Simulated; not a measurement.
**Nudged elastic band run: C2H8FGa**

Input file:

```yaml
crystal:
  periodic: [false, false, false]
  atoms:
    - { symbol: Ga, position_ang: [-0.084078, 0.298577, 0.198779] }
    - { symbol: H, position_ang: [0.593942, 1.211622, 1.38672] }
    - { symbol: C, position_ang: [0.257497, 0.925678, -1.646165] }
    - { symbol: C, position_ang: [-1.29063, -1.139683, 0.823108] }
    - { symbol: H, position_ang: [1.848583, 0.28104, 1.38843] }
    - { symbol: F, position_ang: [2.239839, -0.503691, 0.974718] }
    - { symbol: H, position_ang: [-0.038577, 1.980002, -1.754926] }
    - { symbol: H, position_ang: [1.335417, 0.867047, -1.858378] }
    - { symbol: H, position_ang: [-0.279493, 0.333218, -2.398888] }
    - { symbol: H, position_ang: [-2.149509, -0.707805, 1.359887] }
    - { symbol: H, position_ang: [-0.759261, -1.79307, 1.530211] }
    - { symbol: H, position_ang: [-1.673731, -1.752937, -0.003497] }
basis:
  gaussian: { orbitals: def2-mTZVP }
hamiltonian:
  xc: pbe
neb:
  order_check: false
  images: 9
  f_tol: 0.05
  max_iterations: 60
  final_atoms:
    - { symbol: Ga, position_ang: [0.19800468, -0.4472844, -0.25657942] }
    - { symbol: H, position_ang: [1.11848131, 1.67527217, 2.12538037] }
    - { symbol: C, position_ang: [0.30043363, 0.86414651, -1.72811941] }
    - { symbol: C, position_ang: [-1.27407823, -1.24200675, 0.79057505] }
    - { symbol: H, position_ang: [1.57865262, 1.11041644, 1.93803912] }
    - { symbol: F, position_ang: [1.81560399, -1.09435497, 0.21815253] }
    - { symbol: H, position_ang: [-0.18909033, 1.80816617, -1.44751858] }
    - { symbol: H, position_ang: [1.34800952, 1.06821919, -1.98264181] }
    - { symbol: H, position_ang: [-0.21121251, 0.48087578, -2.62346413] }
    - { symbol: H, position_ang: [-2.06407089, -0.50805907, 1.0022788] }
    - { symbol: H, position_ang: [-0.89082544, -1.64502333, 1.73676949] }
    - { symbol: H, position_ang: [-1.72990936, -2.07036974, 0.22712698] }
  initial_path:
    images:
      - { positions_ang: [[-0.084078, 0.298577, 0.198779], [0.593942, 1.211622, 1.38672], [0.257497, 0.925678, -1.646165], [-1.29063, -1.139683, 0.823108], [1.848583, 0.28104, 1.38843], [2.239839, -0.503691, 0.974718], [-0.038577, 1.980002, -1.754926], [1.335417, 0.867047, -1.858378], [-0.279493, 0.333218, -2.398888], [-2.149509, -0.707805, 1.359887], [-0.759261, -1.79307, 1.530211], [-1.673731, -1.752937, -0.003497]] }
      - { positions_ang: [[-0.06798165, 0.24272276, 0.1602763], [0.63994998, 1.19576515, 1.4041102], [0.27987417, 0.94446814, -1.66089344], [-1.29164249, -1.1563631, 0.85000753], [1.76535719, 0.30438245, 1.35948802], [2.17204653, -0.52123164, 0.92505908], [-0.03173107, 1.99291672, -1.73622582], [1.35859997, 0.9040391, -1.86216572], [-0.24316064, 0.37222598, -2.43471979], [-2.15599836, -0.70475298, 1.34948919], [-0.76300214, -1.76449361, 1.58803851], [-1.6623125, -1.80968097, 0.05753494]] }
      - { positions_ang: [[-0.0518853, 0.18686852, 0.1217736], [0.68595796, 1.1799083, 1.42150039], [0.30225135, 0.96325827, -1.67562188], [-1.29265498, -1.1730432, 0.87690706], [1.68213139, 0.32772491, 1.33054605], [2.10425406, -0.53877227, 0.87540015], [-0.02488514, 2.00583144, -1.71752564], [1.38178294, 0.94103119, -1.86595344], [-0.20682828, 0.41123395, -2.47055157], [-2.16248771, -0.70170095, 1.33909139], [-0.76674327, -1.73591721, 1.64586603], [-1.650894, -1.86642495, 0.11856687]] }
      - { positions_ang: [[-0.03578895, 0.13101428, 0.08327089], [0.73196593, 1.16405145, 1.43889059], [0.32462852, 0.98204841, -1.69035032], [-1.29366748, -1.1897233, 0.90380659], [1.59890558, 0.35106736, 1.30160407], [2.03646159, -0.55631291, 0.82574123], [-0.01803921, 2.01874616, -1.69882547], [1.40496591, 0.97802329, -1.86974116], [-0.17049592, 0.45024193, -2.50638336], [-2.16897707, -0.69864893, 1.32869358], [-0.77048441, -1.70734082, 1.70369354], [-1.63947551, -1.92316892, 0.17959881]] }
      - { positions_ang: [[-0.0196926, 0.07516004, 0.04476819], [0.77797391, 1.1481946, 1.45628078], [0.3470057, 1.00083855, -1.70507876], [-1.29467997, -1.20640339, 0.93070612], [1.51567977, 0.37440981, 1.2726621], [1.96866912, -0.57385355, 0.77608231], [-0.01119328, 2.03166088, -1.68012529], [1.42814887, 1.01501539, -1.87352889], [-0.13416355, 0.4892499, -2.54221514], [-2.17546643, -0.6955969, 1.31829577], [-0.77422555, -1.67876443, 1.76152106], [-1.62805701, -1.97991289, 0.24063074]] }
      - { positions_ang: [[-0.00359625, 0.0193058, 0.00626549], [0.82398189, 1.13233775, 1.47367098], [0.36938287, 1.01962868, -1.71980719], [-1.29569246, -1.22308349, 0.95760565], [1.43245397, 0.39775227, 1.24372012], [1.90087666, -0.59139419, 0.72642339], [-0.00434735, 2.0445756, -1.66142511], [1.45133184, 1.05200749, -1.87731661], [-0.09783119, 0.52825788, -2.57804693], [-2.18195578, -0.69254488, 1.30789796], [-0.77796669, -1.65018803, 1.81934857], [-1.61663851, -2.03665687, 0.30166268]] }
      - { positions_ang: [[0.03672394, -0.07401224, -0.04630349], [0.88288177, 1.24092464, 1.60401286], [0.35559303, 0.98853225, -1.72146964], [-1.29136961, -1.22686814, 0.92419953], [1.4616937, 0.5402851, 1.38258392], [1.88382212, -0.69198634, 0.62476922], [-0.04129594, 1.99729371, -1.6186438], [1.43066738, 1.05524983, -1.89838165], [-0.12050746, 0.51878146, -2.58713037], [-2.15837881, -0.65564771, 1.24677413], [-0.80053844, -1.64915509, 1.80283276], [-1.63929268, -2.04339944, 0.28675554]] }
      - { positions_ang: [[0.07704412, -0.16733028, -0.09887248], [0.94178166, 1.34951152, 1.73435473], [0.34180318, 0.95743581, -1.72313208], [-1.28704677, -1.23065279, 0.89079341], [1.49093343, 0.68281794, 1.52144772], [1.86676759, -0.7925785, 0.52311504], [-0.07824454, 1.95001183, -1.5758625], [1.41000292, 1.05849217, -1.91944669], [-0.14318372, 0.50930504, -2.59621381], [-2.13480183, -0.61875055, 1.1856503], [-0.82311019, -1.64812215, 1.78631694], [-1.66194685, -2.05014202, 0.2718484]] }
      - { positions_ang: [[0.11736431, -0.26064832, -0.15144146], [1.00068154, 1.4580984, 1.86469661], [0.32801333, 0.92633938, -1.72479452], [-1.28272392, -1.23443744, 0.85738729], [1.52017316, 0.82535077, 1.66031152], [1.84971306, -0.89317066, 0.42146087], [-0.11519314, 1.90272994, -1.53308119], [1.38933845, 1.06173451, -1.94051173], [-0.16585999, 0.49982862, -2.60529725], [-2.11122485, -0.58185339, 1.12452647], [-0.84568194, -1.64708921, 1.76980113], [-1.68460102, -2.05688459, 0.25694126]] }
      - { positions_ang: [[0.15768449, -0.35396636, -0.20401044], [1.05958143, 1.56668528, 1.99503849], [0.31422348, 0.89524294, -1.72645697], [-1.27840108, -1.23822209, 0.82398117], [1.54941289, 0.9678836, 1.79917532], [1.83265852, -0.99376282, 0.3198067], [-0.15214173, 1.85544806, -1.49029988], [1.36867399, 1.06497685, -1.96157677], [-0.18853625, 0.4903522, -2.61438069], [-2.08764787, -0.54495623, 1.06340264], [-0.86825369, -1.64605627, 1.75328531], [-1.70725519, -2.06362716, 0.24203412]] }
      - { positions_ang: [[0.19800468, -0.4472844, -0.25657942], [1.11848131, 1.67527217, 2.12538037], [0.30043363, 0.86414651, -1.72811941], [-1.27407823, -1.24200675, 0.79057505], [1.57865262, 1.11041644, 1.93803912], [1.81560399, -1.09435497, 0.21815253], [-0.18909033, 1.80816617, -1.44751858], [1.34800952, 1.06821919, -1.98264181], [-0.21121251, 0.48087578, -2.62346413], [-2.06407089, -0.50805907, 1.0022788], [-0.89082544, -1.64502333, 1.73676949], [-1.72990936, -2.07036974, 0.22712698]] }
```

Launched with:

```bash
$ dft run input.yaml --threads 2 --pin off --max-ram 3072MiB --backend cpu --events-out ev --progress --plain --runs-dir out
```

Output, in part (warnings, iteration lines, the closing report on the highest movable image, with atoms numbered from 0):

```
NEB end point (image 0): max|allowed force component| = 2.126e-2 eV/Å (the criterion of neb.relax_end_points is 1.000e-2)
NEB end point (image 10): max|allowed force component| = 1.309e-2 eV/Å (the criterion of neb.relax_end_points is 1.000e-2)
NEB iter   1: max|band force component| = 1.926e0 eV/Å  barrier→ = 0.3021 eV  barrier← = 1.1302 eV  Δτ_max = 0.2000 Å  (324 SCF iters)
NEB iter   2: max|band force component| = 9.432e-1 eV/Å  barrier→ = 0.1961 eV  barrier← = 1.0242 eV  Δτ_max = 0.1988 Å  (270 SCF iters)
NEB iter   3: max|band force component| = 1.018e0 eV/Å  barrier→ = 0.2142 eV  barrier← = 1.0423 eV  Δτ_max = 0.1003 Å  (272 SCF iters)
NEB iter   4: max|band force component| = 6.778e-1 eV/Å  barrier→ = 0.1943 eV  barrier← = 1.0224 eV  Δτ_max = 0.1000 Å  (271 SCF iters)
NEB iter   5: max|band force component| = 4.418e-1 eV/Å  barrier→ = 0.1934 eV  barrier← = 1.0215 eV  CI = image 4  Δτ_max = 0.0997 Å  (264 SCF iters)
NEB iter   6: max|band force component| = 3.484e-1 eV/Å  barrier→ = 0.1827 eV  barrier← = 1.0108 eV  CI = image 4  Δτ_max = 0.0998 Å  (276 SCF iters)
NEB iter   7: max|band force component| = 2.953e-1 eV/Å  barrier→ = 0.1727 eV  barrier← = 1.0008 eV  CI = image 4  Δτ_max = 0.0617 Å  (275 SCF iters)
NEB iter   8: max|band force component| = 7.674e-2 eV/Å  barrier→ = 0.1699 eV  barrier← = 0.9980 eV  CI = image 4  Δτ_max = 0.0338 Å  (276 SCF iters)
NEB iter   9: max|band force component| = 4.912e-2 eV/Å  barrier→ = 0.1696 eV  barrier← = 0.9977 eV  CI = image 4  Δτ_max = 0.0000 Å  (740 SCF iters)
Total energy: -57287.03745336 eV, -2105.2597958622 hartree
Atom 0 at     0.070679     0.076726     0.108356 Å, force     0.002130    -0.006771     0.002139 eV/Å
Atom 1 at     0.814310     1.089428     1.400610 Å, force    -0.009009     0.001485     0.004357 eV/Å
Atom 2 at     0.316288     0.960709    -1.636746 Å, force     0.009646     0.012116     0.001541 eV/Å
Atom 3 at    -1.262793    -1.144201     0.895325 Å, force     0.009078     0.014837     0.006404 eV/Å
Atom 4 at     1.559763     0.353290     1.266385 Å, force     0.010714    -0.012952    -0.003196 eV/Å
Atom 5 at     1.974947    -0.613717     0.735830 Å, force    -0.007175     0.013994    -0.001968 eV/Å
Atom 6 at    -0.232605     1.913646    -1.668091 Å, force    -0.003377    -0.006686     0.003073 eV/Å
Atom 7 at     1.380713     1.176053    -1.800229 Å, force    -0.006359    -0.005909    -0.001849 eV/Å
Atom 8 at    -0.048093     0.332408    -2.461220 Å, force     0.000722    -0.003158    -0.000329 eV/Å
Atom 9 at    -2.133789    -0.583311     1.265387 Å, force     0.002572    -0.001900    -0.005705 eV/Å
Atom 10 at    -0.820741    -1.688062     1.740432 Å, force    -0.002926    -0.000784    -0.003259 eV/Å
Atom 11 at    -1.618680    -1.872970     0.153959 Å, force    -0.006015    -0.004272    -0.001209 eV/Å
Dipole moment:    -0.399409     0.142604    -0.133982 e Å
```

The run converged. A vibrational analysis at the climbing image gives one clearly imaginary mode, 748i cm⁻¹: a first-order saddle point. The orbitals stay closed-shell, which can raise the energy where a bond breaks towards radicals; this wasn't checked here.

Final band (atoms are numbered from 1 in the order of the input):

| image | path coordinate (Å) | energy (eV) | Ga1–H2 (Å) | H5–F6 (Å) | Ga1–F6 (Å) |
| --- | --- | --- | --- | --- | --- |
| 0 | 0.00 | 0.000 | 1.64 | 0.97 | 2.58 |
| 1 | 0.29 | 0.000 | 1.64 | 0.97 | 2.56 |
| 2 | 0.58 | 0.006 | 1.65 | 0.98 | 2.49 |
| 3 | 0.87 | 0.057 | 1.69 | 1.01 | 2.31 |
| 4 | 1.16 | 0.170 | 1.80 | 1.18 | 2.12 |
| 5 | 1.53 | -0.193 | 1.99 | 1.55 | 1.94 |
| 6 | 1.90 | -0.603 | 2.25 | 1.91 | 1.84 |
| 7 | 2.27 | -0.768 | 2.54 | 2.25 | 1.82 |
| 8 | 2.64 | -0.820 | 2.84 | 2.59 | 1.81 |
| 9 | 3.00 | -0.828 | 3.13 | 2.89 | 1.81 |
| 10 | 3.37 | -0.828 | 3.32 | 2.81 | 1.81 |

Time of the run: 3.6 min on 2 threads of Arm Neoverse V1, with other jobs on the host, peak memory 0.16 GiB.
